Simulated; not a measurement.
Results of a calculation; reference values are marked as such.
Problem. Species: the polonium ion Po+. Configuration: [Xe] 4f14 5d10 6s1.75 6p3.25 (fractional occupations, a model configuration). Code: a radial shooting solver on a logarithmic mesh with Libxc functionals. Model: Dirac Kohn-Sham, PBE, spin-unpolarised, spherical densities, finite nucleus; open shells fill j = l - 1/2 first; Fermi nuclear charge, rms radius 5.5628 fm.

Spin-orbit splittings of the eigenvalues, e(l+1/2) - e(l-1/2), with zeta = 2 splitting/(2l+1) and mean radii in bohr:

| shell | occ. | splitting (eV) | zeta (eV) | <r> j=l-1/2 | <r> j=l+1/2 |
|---|---|---|---|---|---|
| 2p | 6 | 2456 | 1637 | 0.05291 | 0.06208 |
| 3p | 6 | ? | ? | 0.1587 | 0.1754 |
| 3d | 10 | 116.5 | 46.62 | 0.1521 | 0.1571 |
| 4p | 6 | 136.9 | 91.26 | 0.3704 | 0.4052 |
| 4d | 10 | 25.55 | 10.22 | 0.4079 | 0.4189 |
| 4f | 14 | 5.978 | 1.708 | 0.4261 | 0.4321 |
| 5p | 6 | 27.12 | 18.08 | 0.8595 | 0.9469 |
| 5d | 10 | 3.447 | 1.379 | 1.151 | 1.191 |
| 6p | 3.25 | 2.785 | 1.856 | 2.416 | 2.727 |

Estimate the 3p splitting.

Solution. 551.8 eV (zeta = 367.9 eV).

The calculation behind this took 0.18 s on one thread (processor not recorded).
